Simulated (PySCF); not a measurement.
# Correlation energy of Pb⁴⁹⁺ (lead, charge +49)

[Ar] 3d10 4s2 4p3, high-spin 4S determinant. Calculation: PySCF 2.14, in an even-tempered Gaussian basis (18 s from 6.4 bohr⁻², ratio 2.5; 14 p from 8.3 bohr⁻², ratio 2.5; 8 d from 15 bohr⁻², ratio 2.5; 4 f from 40 bohr⁻², ratio 2.7; 4 g from 60 bohr⁻², ratio 2.7); scalar relativity by spin-free X2C-1e. Frozen: [Ne]; 23 electrons correlated; the 32 highest virtual orbitals of each spin left out.

```json
{"level": "CCSD", "correlation energy (mhartree)": "-1111.5"}
{"level": "(T)", "correlation energy (mhartree)": "-1.82"}
{"level": "CCSD(T)", "correlation energy (mhartree)": "-1113.3"}
```

Diagnostics: T1 = 0.00021, D1 = 0.0008, largest double amplitude 0.022.

Spin-orbit coupling is strong in this species (close to jj coupling), so the high-spin LS determinant is a model state, not a physical level.

Cost of the coupled-cluster step: 520 s of wall time on 2 threads of Neoverse-V1 (shared host), for 23 correlated electrons.

Iterations:

```
CC2 = 0
CCSD nocc = (np.int64(13), np.int64(10)), nmo = (127, 127)
frozen orbitals [[0, 1, 2, 3, 4, 132, 133, 134, 135, 136, 137, 138, 139, 140, 141, 142, 143, 144, 145, 146, 147, 148, 149, 150, 151, 152, 153, 154, 155, 156, 157, 158, 159, 160, 161, 162, 163], [0, 1, 2, 3, 4, 132, 133, 134, 135, 136, 137, 138, 139, 140, 141, 142, 143, 144, 145, 146, 147, 148, 149, 150, 151, 152, 153, 154, 155, 156, 157, 158, 159, 160, 161, 162, 163]]
max_cycle = 100
direct = 0
conv_tol = 1e-08
conv_tol_normt = 1e-06
diis_space = 8
diis_start_cycle = 0
Init t2, MP2 energy = -1.12358384342296
Init E_corr(UCCSD) = -1.12358384342343
cycle = 1  E_corr(UCCSD) = -1.10943630661681  dE = 0.0141475368  norm(t1,t2) = 0.00549868
cycle = 2  E_corr(UCCSD) = -1.11138709661388  dE = -0.00195079  norm(t1,t2) = 0.00084802
cycle = 3  E_corr(UCCSD) = -1.11148281294138  dE = -9.57163275e-05  norm(t1,t2) = 0.000129569
cycle = 4  E_corr(UCCSD) = -1.11149281525984  dE = -1.00023185e-05  norm(t1,t2) = 5.63326e-06
cycle = 5  E_corr(UCCSD) = -1.11149141878731  dE = 1.39647253e-06  norm(t1,t2) = 4.1921e-07
cycle = 6  E_corr(UCCSD) = -1.1114914189581  dE = -1.70792269e-10  norm(t1,t2) = 5.85648e-09
UCCSD converged
E(UCCSD) = -19136.90449055301  E_corr = -1.111491418958103
UCCSD(T) correction = -0.00182394485135801
```

At this charge the one-electron X2C treatment keeps the bare 1/r₁₂, with no two-electron picture change or Breit term. The effect here is smaller than on the frozen 1s shell; and a scalar Hamiltonian misses the large spin-orbit splitting of the p shells, which matters for ns² → np² pairs.

Spin-orbit coupling is strong in this species, so the high-spin LS determinant is a model state.
